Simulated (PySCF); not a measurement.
## Correlation energy of Fm⁸⁷⁺ (fermium, charge +87)

[Ne] 3s2 3p1, 2P determinant. All numbers are calculated (PySCF 2.14, scalar relativity by spin-free X2C-1e, in an uncontracted even-tempered set (16 s from 33 bohr⁻², ratio 2.5; 13 p from 43 bohr⁻², ratio 2.5; 4 d from 160 bohr⁻², ratio 2.7; 4 f from 240 bohr⁻², ratio 2.7)). Frozen: 1s2; 11 electrons correlated; the 18 highest virtual orbitals of each spin left out.

| level | correlation energy (mhartree) |
| --- | --- |
| CCSD | -550.35 |
| (T) | -0.14 |
| CCSD(T) | -550.49 |

Diagnostics: T1 = 9.4e-05, D1 = 0.0004, largest double amplitude 0.014.

Spin-orbit coupling, absent here, splits the open shell strongly.

Cost of the coupled-cluster step: about 15 core-seconds, for 11 correlated electrons.

Iterations:

```
CC2 = 0
CCSD nocc = (np.int64(6), np.int64(5)), nmo = (84, 84)
frozen orbitals [[0, 85, 86, 87, 88, 89, 90, 91, 92, 93, 94, 95, 96, 97, 98, 99, 100, 101, 102], [0, 85, 86, 87, 88, 89, 90, 91, 92, 93, 94, 95, 96, 97, 98, 99, 100, 101, 102]]
max_cycle = 100
direct = 0
conv_tol = 1e-08
conv_tol_normt = 1e-06
diis_space = 8
diis_start_cycle = 0
Init t2, MP2 energy = -0.544965359637115
Init E_corr(UCCSD) = -0.544965359637115
cycle = 1  E_corr(UCCSD) = -0.549828703740596  dE = -0.0048633441  norm(t1,t2) = 0.00186276
cycle = 2  E_corr(UCCSD) = -0.550297645514499  dE = -0.000468941774  norm(t1,t2) = 0.00018349
cycle = 3  E_corr(UCCSD) = -0.550345617348751  dE = -4.79718343e-05  norm(t1,t2) = 1.88803e-05
cycle = 4  E_corr(UCCSD) = -0.550345520901433  dE = 9.64473181e-08  norm(t1,t2) = 2.46885e-07
cycle = 5  E_corr(UCCSD) = -0.550345521170661  dE = -2.69228195e-10  norm(t1,t2) = 3.89014e-09
UCCSD converged
E(UCCSD) = -23649.74926227815  E_corr = -0.5503455211706609
UCCSD(T) correction = -0.000144815643854829
```

At this charge the one-electron X2C treatment keeps the bare 1/r₁₂, with no two-electron picture change or Breit term. The effect here is smaller than on the frozen 1s shell; and a scalar Hamiltonian misses the large spin-orbit splitting of the p shells, which matters for ns² → np² pairs.
